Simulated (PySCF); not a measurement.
The aim was a calculation of H$_{2}$Cl$_{2}$Ge, singlet, at a GFN2-xTB geometry with PBE0/6-31G, IEF-PCM(water) (PySCF).

Here is a job for PySCF.
```python
from pyscf import gto, scf, dft, solvent

mol = gto.Mole()
mol.atom = '''
    Ge   -0.00860003   -0.58938329    0.02820039
    Cl    1.70729545    0.61500705   -0.03103886
    Cl   -1.68862398    0.66459961   -0.03018686
    H    -0.01992524   -1.38698293    1.31396840
    H    -0.02228886   -1.50606486   -1.17554390
'''
mol.basis = '6-31g'
mol.verbose = 3
mol.build()

mf = dft.RKS(mol)
mf.xc = 'pbe0'
mf = mf.PCM()
mf.with_solvent.method = 'IEFPCM-SMD'
mf.with_solvent.eps = 78.3553
mf.kernel()
```

It wrote (shortened):

```
WARN: PCM is an experimental feature. It is still in testing.
Features and APIs may be changed in the future.

Traceback (most recent call last):
  File "input.py", line 20, in <module>
  File "<string>", line 2, in kernel
  File "site-packages/pyscf/scf/hf.py", line 2099, in scf
  File "site-packages/pyscf/scf/hf.py", line 132, in kernel
  File "site-packages/pyscf/solvent/_attach_solvent.py", line 88, in get_veff
  File "site-packages/pyscf/solvent/ddcosmo.py", line 764, in kernel
  File "site-packages/pyscf/solvent/pcm.py", line 470, in _get_vind
  File "site-packages/pyscf/solvent/pcm.py", line 445, in build
RuntimeError: Unknown implicit solvent model: IEFPCM-SMD
```

Problem. Why isn't this the intended calculation, and what should change?

Solution. The model's name is misspelt. The run stops with an error: `RuntimeError: Unknown implicit solvent model: IEFPCM-SMD`. Mend: 'IEF-PCM'.
```diff
 mf = mf.PCM()
-mf.with_solvent.method = 'IEFPCM-SMD'
+mf.with_solvent.method = 'IEF-PCM'
 mf.with_solvent.eps = 78.3553
```
The mended run converges to -2997.67648 Eh.
